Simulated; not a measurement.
Reactions of `CC(O)(F)[SiH2]F`.

Calculated with an electronic-structure code (gas phase, PBE0-D4/def2-TZVP geometries, no zero-point term in ΔE). CCSD(T)/CBS is the MP2 limit (def2-TZVPP, def2-QZVPP) plus CCSD(T) − MP2 in def2-TZVPP, frozen cores. This one scheme is used for every species, atoms too. DFT in def2-TZVPP. No spin–orbit coupling; open shells (•) take unrestricted orbitals. Spin–orbit coupling would lower the free atoms: a little for C, F, O, Si. For Ge outer-core shells are correlated without core-valence functions, so the limit isn't a true one: a few kJ/mol of doubt a bond, and 10 to 20 or more in all where bonds break to atoms. Scalar relativity is left out up to krypton. One conformer a species, not always the lowest.

```
                                                               reaction  r2SCAN-D4 (kJ/mol)  MP2/CBS(def2) (kJ/mol)  PBE-D4 (kJ/mol)  HF/CBS(def2) (kJ/mol)
                `CC(O)(F)[SiH2]F` + `CC=S` → `F[SiH2]C=S` + `CC(C)(O)F`                 -22                     -30              -16                    -29
                          `CC(O)(F)[SiH2]F` + H₂ → `CC(F)[SiH2]F` + H₂O                 -52                     -66              -53                    -75
                                    `CC(O)(F)[SiH2]F` → `C[Si](F)(F)CO`                -242                    -256             -230                   -246
    `CC(O)(F)[SiH2]F` + `C[O][GeH3]` → `F[SiH2][O][GeH3]` + `CC(C)(O)F`                -232                    -246             -211                   -255
                      `CC(O)(F)[SiH2]F` → 2 C• + 2 F• + 6 H• + O• + Si•                4572                    4674             4649                   3310
`CC(O)(F)[SiH2]F` + `N[SiH2][SiH3]` → `F[SiH2]N[SiH2][SiH3]` + `CC(O)F`                -108                    -115             -100                   -128
          `CC(O)(F)[SiH2]F` + `O[SiH2]F` → `F[SiH2]O[SiH2]F` + `CC(O)F`                -153                    -161             -137                   -192
`CC(O)(F)[SiH2]F` + `BC([SiH3])OC` → `BC([SiH3])[SiH2]F` + `COC(C)(O)F`                -133                    -146             -113                   -160
                                     `CC(O)(F)[SiH2]F` → `OC[SiH](F)CF`                  40                      39               35                     36
                                    `CC(O)(F)[SiH2]F` → `FCOC(F)[SiH3]`                 243                     266              231                    236
```

**Question.** Give the CCSD(T)/CBS values in the same order. (Estimate.)

**Answer.** The calculation gave: -30, -65, -247, -239, 4573, -112, -158, -140, 37, 251 kJ/mol.

Largest T1 diagnostic: 0.016, for `CC=S`.

Wall times of runs on species here (2 to 14 atoms): CCSD(T)/def2-QZVPP single point (3 runs), 0.15 to 20 s each on 2 threads, plus one NVIDIA H100 GPU for one of the runs; PBE0-D4/def2-TZVPP single point (20 runs), 0.05 to 10 s each on 2 to 4 threads, plus one NVIDIA H100 GPU for one of the runs; PBE0-D4/def2-TZVP relaxation (20 runs), 0.15 to 95 s each on 2 to 4 threads, plus one NVIDIA H100 GPU for one of the runs; CCSD(T)/def2-TZVPP single point (20 runs), 0.1 s to 11 min each on 2 to 4 threads, plus one NVIDIA H100 GPU for 2 of the runs. They ran on various AMD EPYC, Arm Neoverse and Intel Xeon processors (where recorded). Some hosts and some GPUs were shared, and the program was a development build.
